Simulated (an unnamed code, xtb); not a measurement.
# Isomers of C2H4AlSi in order of energy

9 gas-phase structures of C2H4AlSi, found in a search over its isomers (lower ones may exist). Each was relaxed with GFN2-xTB:

A. `[CH]1=C[SiH][AlH]1`, a doublet
B. `[AlH][C]#C[SiH3]`, a doublet
C. a doublet given by its coordinates
D. `C=C=[Si][AlH2]`, a doublet
E. `C#C[SiH][AlH2]`, a doublet
F. `C#[C][AlH][SiH2]`, a doublet
G. `[AlH2][C]#C[SiH2]`, a doublet
H. a doublet given by its coordinates
I. `[CH]1=C[SiH2][Al]1`, a doublet

H (Å):

```csv
atom,x (Å),y (Å),z (Å)
C,-2.5305,-0.9823,0.1653
C,-1.6773,-1.1590,-1.0607
Al,-0.3627,-2.2717,-2.0666
Si,-1.3851,-0.1673,-2.5669
H,-2.2156,-0.1110,0.7464
H,-3.5820,-0.8425,-0.0998
H,-2.4677,-1.8533,0.8184
H,0.5245,-3.6481,-2.0995
```

Close contacts (Å): C1–C2 1.50, C2–Al3 1.99, C2–Si4 1.83, Al3–Si4 2.39, C1–H5 1.09, C1–H6 1.09, C1–H7 1.09, Al3–H8 1.64.

C (Å):

```json
{"atom": "C", "x (Å)": "1.4359", "y (Å)": "-0.1804", "z (Å)": "-0.2881"}
{"atom": "C", "x (Å)": "0.3241", "y (Å)": "0.3753", "z (Å)": "0.2584"}
{"atom": "Al", "x (Å)": "-1.1255", "y (Å)": "0.1645", "z (Å)": "-1.1211"}
{"atom": "Si", "x (Å)": "0.9965", "y (Å)": "-0.8776", "z (Å)": "-1.9754"}
{"atom": "H", "x (Å)": "0.4038", "y (Å)": "0.7544", "z (Å)": "1.2774"}
{"atom": "H", "x (Å)": "-1.7940", "y (Å)": "-1.2434", "z (Å)": "-1.3649"}
{"atom": "H", "x (Å)": "2.3904", "y (Å)": "-0.2444", "z (Å)": "0.2308"}
{"atom": "H", "x (Å)": "-2.0672", "y (Å)": "1.3874", "z (Å)": "-1.3573"}
```

Close contacts (Å): C1–C2 1.36, C1–Si4 1.88, C2–Al3 2.01, Al3–Si4 2.51, C1–H7 1.09, C2–H5 1.09, Al3–H6 1.58, Al3–H8 1.56.

Task: Make a reasoned guess at their ranking by r2SCAN-D4/def2-SVP single-point energy.

Result: Calculated order at r2SCAN-D4/def2-SVP: I (0.000), H (0.283), A (0.291), B (0.619), G (0.955), F (1.097), C (1.302), E (1.393), D (1.547) eV. Less than 1 kcal/mol parts H and A, so the order within that pair means little.

Energies above the lowest of each column, in eV; the last columns are at PBE0-D3(BJ)/def2-SVP geometries and were run for some of them only (a dash: not run or not comparable):

```json
{"structure": "I", "GFN2-xTB": "0.997", "HF/STO-3G": "0.000", "r2SCAN-D4/def2-SVP": "0.000", "PBE0-D3(BJ)/def2-SVP": "0.000", "CCSD(T)/def2-SVP": "0.000"}
{"structure": "H", "GFN2-xTB": "1.016", "HF/STO-3G": "1.882", "r2SCAN-D4/def2-SVP": "0.283", "PBE0-D3(BJ)/def2-SVP": "0.284", "CCSD(T)/def2-SVP": "0.233"}
{"structure": "A", "GFN2-xTB": "0.358", "HF/STO-3G": "0.218", "r2SCAN-D4/def2-SVP": "0.291", "PBE0-D3(BJ)/def2-SVP": "0.280", "CCSD(T)/def2-SVP": "0.285"}
{"structure": "B", "GFN2-xTB": "0.778", "HF/STO-3G": "0.102", "r2SCAN-D4/def2-SVP": "0.619", "PBE0-D3(BJ)/def2-SVP": "0.847", "CCSD(T)/def2-SVP": "–"}
{"structure": "G", "GFN2-xTB": "0.259", "HF/STO-3G": "0.169", "r2SCAN-D4/def2-SVP": "0.955", "PBE0-D3(BJ)/def2-SVP": "–", "CCSD(T)/def2-SVP": "–"}
{"structure": "F", "GFN2-xTB": "0.519", "HF/STO-3G": "0.423", "r2SCAN-D4/def2-SVP": "1.097", "PBE0-D3(BJ)/def2-SVP": "–", "CCSD(T)/def2-SVP": "–"}
{"structure": "C", "GFN2-xTB": "0.000", "HF/STO-3G": "0.745", "r2SCAN-D4/def2-SVP": "1.302", "PBE0-D3(BJ)/def2-SVP": "–", "CCSD(T)/def2-SVP": "–"}
{"structure": "E", "GFN2-xTB": "0.463", "HF/STO-3G": "0.639", "r2SCAN-D4/def2-SVP": "1.393", "PBE0-D3(BJ)/def2-SVP": "–", "CCSD(T)/def2-SVP": "–"}
{"structure": "D", "GFN2-xTB": "0.877", "HF/STO-3G": "1.233", "r2SCAN-D4/def2-SVP": "1.547", "PBE0-D3(BJ)/def2-SVP": "–", "CCSD(T)/def2-SVP": "–"}
```

CCSD(T)/def2-SVP puts I lowest of those it was run on; GFN2-xTB picks C. Some further structures that were screened fall inside this span and aren't listed. Flexible structures stand in one conformer each, not always the lowest. Frequencies (PBE0-D3(BJ)/def2-SVP) were run for A, H, I alone. Open shells are spin-unrestricted, some with notable spin contamination.

Over these structures GFN2-xTB departs from r2SCAN-D4/def2-SVP by 0.654 eV on average once a common shift is removed. The r2SCAN-D4/def2-SVP energy: about 4.2 s on a shared host (unnamed code).

Hardware for the timed runs behind this: 2 threads of Intel Xeon at 2.5 GHz (Skylake/Cascade Lake). The machines were shared with other jobs. The unnamed code was a development build.
